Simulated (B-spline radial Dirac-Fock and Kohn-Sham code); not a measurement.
**X-ray emission lines of Mt¹⁸⁺**

System: the Mt¹⁸⁺ ion, [Rn] 5f5 (tabulated as the ground configuration, which this calculation does not bear out).

Level of theory: Dirac-Fock ΔSCF + Breit + QED; a radial atomic solver. A line energy is the difference of two single-hole energies; the list is a selection of electric-dipole transitions between resolved j subshells. No correlation.

```csv
line,energy (keV),wavelength (Å)
K-N3,175.443,0.070669
K-N2,174.811,0.070925
K-M3,170.422,0.072751
K-M2,168.203,0.073711
K-L3,151.764,0.081696
K-L2,142.590,0.086951
L1-O3,35.395,0.35029
L2-O4,34.491,0.35946
L1-N3,33.920,0.36552
L1-N2,33.288,0.37246
L2-N4,33.221,0.37321
L2-N1,31.982,0.38767
L1-M3,28.899,0.42902
L2-M4,28.589,0.43367
L1-M2,26.680,0.46472
L3-O5,25.346,0.48917
L2-M1,25.114,0.49369
L3-O1,24.864,0.49864
L3-N5,24.153,0.51332
L3-N4,24.048,0.51557
L3-N1,22.808,0.54359
L3-M5,19.805,0.62604
L3-M4,19.416,0.63857
L3-M1,15.940,0.77780
M3-N5,5.4947,2.2564
M4-N6,5.2221,2.3742
M5-N7,4.8633,2.5494
M5-N6,4.8333,2.5652
M5-N3,3.8749,3.1997
M4-N2,3.6314,3.4143
```
